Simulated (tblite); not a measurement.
C₇H₉OP.
Z-matrix (Å and degrees, GFN2-xTB geometry), rows numbered from 1:
```
C 
O   1  1.4045
C   2  1.3663  1  119.30
C   3  1.3815  2  123.25  1     0.06
P   4  1.7334  3  125.98  2   179.96
C   5  1.7258  4  100.11  3    -0.05
C   6  1.3815  5  124.80  4     0.07
C   7  1.3830  6  124.98  5    -0.02
C   8  1.4974  3  118.15  2     0.11
H   1  1.0952  2  111.67  3   -61.41
H   1  1.0952  2  111.67  3    61.40
H   1  1.0891  2  105.59  3   180.00
H   4  1.0814  3  119.11  2    -0.09
H   6  1.0823  5  116.77  4  -179.96
H   7  1.0834  6  117.77  5   179.94
H   9  1.0891  8  110.18  3   -58.99
H   9  1.0891  8  110.13  3    59.06
H   9  1.0866  8  110.93  3  -179.99
```

Calculated harmonic vibrations of the isolated species, GFN2-xTB (tblite), most abundant isotopes, no scaling. This tight-binding method is rough: wavenumbers can miss measured ones by several per cent, in bad cases by 10 to 20. One conformer, not necessarily the lowest.

Harmonic wavenumbers (cm⁻¹): 87.0, 106.8, 136.5, 194.7, 218.2, 266.0, 305.8, 358.1, 396.7, 423.1, 468.7, 495.1, 640.7, 683.4, 743.4, 766.6, 798.7, 860.0, 904.9, 958.2, 1013.1, 1030.2, 1039.2, 1122.7, 1142.5, 1159.4, 1185.7, 1228.6, 1283.4, 1347.8, 1401.3, 1404.0, 1421.0, 1465.9, 1466.8, 1473.4, 1485.6, 1500.3, 1561.9, 2927.4, 2941.4, 3006.4, 3024.0, 3024.5, 3036.5, 3046.1, 3052.9, 3065.9.

A = 2056, B = 1248, C = 784.0 MHz; mass 140.039 u (most abundant isotopes); point group Cs, symmetry number 1.

**Question.** Zero-point energy?

**Answer.** ½Σν̃ = 30835 cm⁻¹ = 88.16 kcal/mol.

**Question.** Give the ideal-gas entropy at 500 K and 1 bar in the rigid-rotor, harmonic-oscillator model (classical rotation).

**Answer.** Translation 43.32, rotation 31.00, vibration 43.15: S = 117.5 cal/(mol K).

**Question.** And Cp and H(500 K) − H(0)?

**Answer.** Cp = 54.33 cal/(mol K), of which vibrations give 46.38 (their classical limit is 48 R = 95.4); H(500 K) − H(0) = 15.71 kcal/mol without the zero-point energy, 11.73 from vibrations.

**Question.** Blend soft modes into free rotors: weight 1/[1 + (100 cm⁻¹/ν̃)⁴] for the oscillator and the rest for a rotor with moment μB/(μ + B), μ = h/(8π²ν), B = 10⁻⁴⁴ kg m². What vibrational entropy results?

**Answer.** 41.69 cal/(mol K) in place of 43.15, which changes −T·S at 500 K by +0.73 kcal/mol.

**Question.** How do the functions run with temperature in this model?

**Answer.** 
```csv
T (K),S (cal/(mol K)),Cp (cal/(mol K)),H − H(0) (kcal/mol),G − H(0) (kcal/mol),ln q(vib)
50,57.3,11.2,0.45,-2.42,0.16
100,66.8,16.9,1.15,-5.53,0.89
298.15,94.2,36.5,6.45,-21.62,5.17
373.15,103.1,43.7,9.46,-29.02,6.91
750,142.5,69.1,31.28,-75.61,15.71
1000,163.8,78.5,49.81,-113.97,21.18
```

q(vib) and H(0) count from the zero-point level.

**Question.** What must be added to the electronic energy to get the Gibbs energy at 500 K and 1 bar?

**Answer.** ZPE + [H(500 K) − H(0)] − T·S = 88.16 + 15.71 − 58.73 = 45.14 kcal/mol.

**Question.** Which modes carry the vibrational entropy at 500 K?

**Answer.** 87.0 cm⁻¹: 4.74; 106.8 cm⁻¹: 4.34; 136.5 cm⁻¹: 3.86; 194.7 cm⁻¹: 3.16; 218.2 cm⁻¹: 2.94; 266.0 cm⁻¹: 2.57 cal/(mol K); the other 42 give 21.53 together.

Hindered rotation and anharmonicity are outside this model. Other conformers, if any are populated, would add a mixing term that is left out.
